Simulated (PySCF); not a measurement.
**r²SCAN beside CCSD(T) along the halogens: bonds to Bi**

r²SCAN and CCSD(T) in PySCF with def2-SVP on every atom (core potentials on Bi, At), for the lowest determinant that a PBE0 search found; no spin–orbit coupling.

```tsv
molecule	state (unpaired electrons)	r²SCAN Re (Å)	r²SCAN ωe (cm⁻¹)	r²SCAN De (eV)	CCSD(T) Re (Å)	CCSD(T) ωe (cm⁻¹)	CCSD(T) De (eV)
BiF	triplet (π ↑↑)	2.051	566	3.66	2.055	564	3.03
BiCl	triplet (π ↑↑)	2.477	337	2.98	?	?	?
BiBr	triplet (π ↑↑)	2.615	225	2.69	2.640	220	2.09
BiAt	triplet (π ↑↑)	2.892	147	2.08	2.937	140	1.57
```

Estimate the CCSD(T) values of BiCl by adding the mean shift from r²SCAN to CCSD(T) of the other rows, and compare with the calculation.

The mean shifts are +2.5 pm, -5 cm⁻¹ and -0.58 eV, which give 2.502 Å, 332 cm⁻¹ and 2.40 eV. CCSD(T)/def2-SVP gives Re = 2.490 Å, ωe = 332 cm⁻¹, De = 2.28 eV.

What are the mean differences of r²SCAN from CCSD(T) over the whole series?

Re -2.2 pm, ωe +5 cm⁻¹, De +0.61 eV.

In a basis of this size CCSD(T) is itself not converged; it tends to give bonds that are too long and too weak.

Correlated steps freeze the inner cores (5 to 13 orbitals); shallow outer-core shells are correlated. Correlated levels converge slowly with the basis: in double zeta they bind strong bonds too weakly, by up to about 1 eV, and carry superposition errors of some tenths. These are scalar-relativistic numbers at best; spin–orbit coupling would shift them, the dissociation energy most. States were picked by a PBE0 search and need not be the measured ground states.
